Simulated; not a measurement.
`[SiH3][SiH2][NH][GeH3]` + `NC(Cl)=[Se]` → `[SiH3]NC(Cl)=[Se]` + `[SiH3][NH][GeH3]` at 400 K and 1 bar (cleavage of the Si–Si bond).

Program: an electronic-structure code. Geometries: PBE0-D4/def2-TZVP. ΔE: electronic, gas phase. CCSD(T)/CBS adds triple-zeta CCSD(T) − MP2 to the extrapolated MP2 energy (def2 sets, frozen cores). For Ge, Se outer-core shells are correlated without core-valence functions, which leaves a few kJ/mol of doubt a bond. Scalar relativity is left out up to krypton. Each species was taken in one conformer, which may not be the lowest.

```tsv
species	CCSD(T)/CBS energy (Eh)	H − E (kJ/mol)	S (J/(mol·K))
`[SiH3][SiH2][NH][GeH3]`	-2714.39913	255.0	448.8
`NC(Cl)=[Se]`	-2954.42713	112.4	330.4
`[SiH3]NC(Cl)=[Se]`	-3244.72566	162.2	387.8
`[SiH3][NH][GeH3]`	-2424.11992	199.5	375.1
```

H − E and S are ideal-gas, rigid-rotor, harmonic terms from PBE0-D4/def2-TZVP, for one conformer and one mirror image of each species. 1 Eh = 2625.50 kJ/mol, R = 8.31446 J/(mol·K).

Task: By hand: ΔE, ΔH, ΔS and ΔG.

Result: ΔE = (-3244.72566) + (-2424.11992) − (-2714.39913) − (-2954.42713) = -0.01932 Eh = -50.7 kJ/mol. Δ(H − E) = 162.2 + 199.5 − 255.0 − 112.4 = -5.7, so ΔH = -56.4 kJ/mol. ΔS = 387.8 + 375.1 − 448.8 − 330.4 = -16.3 J/(mol·K). ΔG = -56.4 − 400 × (-16.3)/1000 = -49.9 kJ/mol.

Task: By hand: the equilibrium constant, and the temperature at which ΔG would vanish if ΔH and ΔS stayed fixed.

Result: log₁₀ K = −ΔG/(RT ln 10) = 6.5. ΔG = 0 at ΔH/ΔS = 3460 K, far beyond where these terms or the molecules hold.

ΔH outweighs TΔS. A doubt of 5 kJ/mol in ΔE shifts log₁₀ K by 0.7 here. Other conformers and mirror images would add mixing entropy, several J/(mol·K) or more a flexible species. Modes under 60 cm⁻¹, often nearly free rotors, make the harmonic entropy too high. These are equilibria of isolated gas molecules and say nothing of rates. Largest T1 diagnostic: 0.016 (customary marks: 0.02 for closed shells, 0.045 for open ones).

Wall-clock times of runs on species here (6 to 13 atoms): PBE0-D4/def2-TZVP relaxation (4 runs), 16 to 51 s each; PBE0-D4/def2-TZVP vibrational analysis (4 runs), 79 s to 2.8 min each. They ran on 2 to 4 threads of various AMD EPYC and Arm Neoverse processors (where recorded). Some hosts were shared, so the times are rough. The program was a development build.
